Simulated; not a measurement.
Reaction (isomerisation): `NB1N=C1O` → `N#CB(N)O`

Isolated molecules relaxed with PBE0-D4/def2-TZVP; ΔE leaves out vibrations. CCSD(T)/CBS adds triple-zeta CCSD(T) − MP2 to the extrapolated MP2 energy (def2 sets, frozen cores). DFT in def2-TZVPP. Each species was taken in one conformer, which may not be the lowest.

CCSD(T)/CBS gives -244.0 kJ/mol.

**Question.** Another level gave -249.8 kJ/mol. Which?
A. CCSD/def2-TZVPP
B. ωB97M-V/def2-TZVPP
C. BLYP/def2-TZVPP
D. LDA (SPW92)/def2-TZVPP

**Answer.** A. CCSD/def2-TZVPP -249.8, BLYP -233.9, ωB97M-V -225.7, LDA (SPW92) -179.0 kJ/mol.

Largest T1 diagnostic among the species: 0.013.

From r2SCAN to r2SCAN0 (25 % exact exchange), in def2-TZVPP and without D4, ΔE moves by +3.1 kJ/mol. In def2-TZVPP, CCSD(T) changes the Hartree–Fock value by +6.8 kJ/mol (the triples alone add +2.2 kJ/mol) and MP2 changes it by +3.5 kJ/mol.

CCSD(T)/CBS has its own doubt, a few kJ/mol and more with outer-core shells, so smaller differences from it don't rank the levels.

Wall times of runs on species here (8 atoms): PBE0-D4/def2-TZVPP single point (2 runs), 2.7 s each; PBE0-D4/def2-TZVP vibrational analysis (2 runs), 1.7 to 1.9 min each. They ran on 2 threads of Arm Neoverse V1. The hosts were shared, so the times are rough. The program was a development build.
